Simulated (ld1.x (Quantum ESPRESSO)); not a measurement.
# How hard is this Ce TM potential?

* Element: Ce
* Generator: ld1.x (Quantum ESPRESSO) 7.5
* Type: norm-conserving Troullier–Martins (Kleinman–Bylander form)
* Functional: PBE
* Relativity: scalar-relativistic
* Frozen core: [Kr] 4d10 5s2
* Valence charge: 10
* Reference configuration: 4f1 5p6 5d1 6s2 6p0
* Partial waves: 5p (bound): rc 2.40 bohr; 5d (bound): rc 3.85 bohr; 4f (bound): rc 0.95 bohr; 6s (bound): rc 2.85 bohr
* Local potential: the s channel
* Core correction: none

The pseudo-atom Hamiltonian at the reference potential is diagonalised in spherical Bessel functions j_l(qr) that vanish at 20 bohr, with q² up to the cutoff. All-electron valence levels (Ry): 5p -1.7070, 6p -0.0991, 5d -0.2248, 4f -0.3955, 6s -0.2752.

Question: How do the lowest levels (Ry) of each channel move with the cutoff, and are there ghosts?

Answer:

```
cutoff (Ry)     p #1     p #2     d #1     f #1    f #2     s #1  Σ f·Δε (mRy)
          8  -1.6872  -0.0809  -0.2090   0.0905  0.1979  -0.2725         626.5
         25  -1.7068  -0.0809  -0.2248   0.0905  0.1978  -0.2749         488.1
         50  -1.7071  -0.0810  -0.2248   0.0905  0.1978  -0.2752         485.9
        100  -1.7071  -0.0810  -0.2248   0.0905  0.1975  -0.2752         485.7
        180  -1.7071  -0.0810  -0.2248  -0.1313  0.0909  -0.2752         263.9
        400  -1.7071  -0.0810  -0.2248  -0.3953  0.0907  -0.2752           0.0
```

Result: no extra level below or beside the all-electron valence levels (p, d, f, s tested); 10 mRy is reached at 260 Ry and 1 mRy at over 300 Ry.

Its largest configuration-test error is +720 meV.

The run behind this needed 1.8 s (wall time) on one thread (processor not recorded).
